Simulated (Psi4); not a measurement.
The aim was a calculation of HfO2, charge +1, doublet, geometry from GFN2-xTB (such geometries of metal compounds can be far from the true shape) (the multiplicity is a formal guess) (core potentials on Hf) with PBE0/def2-SVP (Psi4 1.11).

Input for Psi4:
```
memory 2 GB

molecule mol {
1 2
  Hf    0.133532   -0.001500    0.157271
  O     0.492261    0.253488   -1.633513
  O    -1.694045   -0.239990    0.218076
symmetry d2h
}

set basis def2-svp
set reference uks

energy('pbe0')
print_variables()
```

The log (banner, timings and long lists left out):

```
Traceback (most recent call last):
  File "psi4", line 375, in <module>
  File "<string>", line 15, in <module>
  File "site-packages/psi4/driver/molutil.py", line 288, in geometry

RuntimeError:
Fatal Error: User specified point group (D2h) is not a subgroup of the highest detected point group (Cs(Z)). If this is because the symmetry increased, try to start the calculation again from the last geometry, after checking any symmetry-dependent input, such as DOCC.
The most recent 5 function calls were:

psi::PsiException::PsiException(std::__cxx11::basic_string<char, std::char_traits<char>, std::allocator<char> >, char const*, int)
psi::Molecule::update_geometry()

Printing out the relevant lines from the Psithon --> Python processed input file:
    from psi4.driver.wrapper_database import database, db, DB_RGT, DB_RXN
    from psi4.driver.wrapper_autofrag import auto_fragments
    psi4_io = core.IOManager.shared_object()
    core.set_memory_bytes(2000000000)

--> mol = geometry("""
    1 2
      Hf    0.133532   -0.001500    0.157271
      O     0.492261    0.253488   -1.633513
      O    -1.694045   -0.239990    0.218076
    symmetry d2h

!----------------------------------------------------------------------------------!
!                                                                                  !
! Fatal Error: User specified point group (D2h) is not a subgroup of the highest   !
!     detected point group (Cs(Z)). If this is because the symmetry increased, try !
!     to start the calculation again from the last geometry, after checking any    !
!     symmetry-dependent input, such as DOCC.                                      !
! The most recent 5 function calls were:                                           !
! psi::PsiException::PsiException(std::__cxx11::basic_string<char,                 !
!     std::char_traits<char>, std::allocator<char> >, char const*, int)            !
! psi::Molecule::update_geometry()                                                 !
!                                                                                  !
!----------------------------------------------------------------------------------!
```

Task: What went wrong, and how is it mended?

Result: A point group was forced that the molecule lacks. The program stops before any SCF cycle: `Fatal Error: User specified point group (D2h) is not a subgroup of the highest`. Mend: drop the line.
```diff
-symmetry d2h
 }
```
The mended run converges to -197.85203 Eh.
